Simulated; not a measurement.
Cartesian coordinates in Å:
```
Cl 0.785 1.144 -1.815
C 0.741 -0.130 -0.617
Zn 0.145 -2.032 -0.289
Ge -0.724 -0.072 0.823
H 1.713 -0.135 -0.107
H -2.065 0.194 0.097
H -0.596 1.031 1.909
```

Charge 0, multiplicity 1.

Task: List the PBE0/def2-TZVPP orbital energies in eV. (An estimate is asked.)

Result: The calculation gave: Occupied: -10859.89, -9459.43, -2767.30, -1358.15, -1207.98, -1207.94, -1207.94, -1152.87, -1015.22, -1015.19, -1015.15, -279.70, -259.10, -197.43, -197.24, -197.21, -170.85, -133.66, -120.69, -120.59, -120.59, -89.50, -89.47, -89.33, -33.48, -33.45, -33.42, -33.42, -33.36, -23.68, -18.22, -15.23, -14.81, -14.78, -14.65, -14.62, -14.17, -11.93, -11.03, -9.96, -9.32, -8.33, -6.88, -5.98. Lowest empty: -3.15, -1.02, 0.28, 0.38, 1.31, 1.63, 1.86, 2.58.
